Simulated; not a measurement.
C₃H₁₁InS⁺, that is In(H2S)Me3 with one electron fewer. Charge 1, multiplicity 2. Geometry r2SCAN-D4/def2-SVP; atoms count from 1.

```xyz
16

In    0.4557    0.1895    0.2534
S    -1.1713    1.3480   -1.7537
H    -1.3660    2.5813   -1.2287
H    -0.2221    1.7727   -2.6217
C     1.9750   -0.6234   -1.0067
H     2.5437   -1.3815   -0.4497
H     2.6536    0.1873   -1.3124
H     1.5196   -1.0821   -1.8956
C    -1.0289   -1.9374    0.3267
H    -0.4076   -2.4862    1.0420
H    -0.9585   -2.2082   -0.7310
H    -1.9514   -1.4765    0.6914
C    -0.4045    1.1535    1.9528
H    -1.4988    1.1816    1.8545
H    -0.0098    2.1789    2.0156
H    -0.1285    0.6024    2.8631
```

In the def2 sets In takes a core potential; there is no spin–orbit coupling.

Question: Estimate the Mulliken populations from the PBE0/def2-TZVP orbitals of the program.

Answer: 
```csv
atom,charge (e),spin (α − β)
In1,0.53,0.11
S2,-0.21,0.00
H3,0.23,0.00
H4,0.23,0.00
C5,-0.52,0.04
H6,0.18,0.00
H7,0.18,0.01
H8,0.17,0.00
C9,-0.37,0.87
H10,0.19,-0.02
H11,0.19,-0.02
H12,0.19,-0.02
C13,-0.53,0.04
H14,0.17,0.00
H15,0.18,0.01
H16,0.18,0.00
```
Mulliken values depend strongly on the basis.

Question: Where does the spin sit?

Answer: Summed by element: In 0.11, S 0.00, H -0.06, C 0.95, of 1 unpaired in all. Largest on single atoms: C9 0.87, In1 0.11, C5 0.04.

Question: And the Mayer bond orders between heavy atoms (over 0.3)?

Answer: In1–S2 0.41 (2.83 Å); In1–C5 1.01 (2.13 Å); In1–C9 0.36 (2.59 Å); In1–C13 1.01 (2.13 Å).
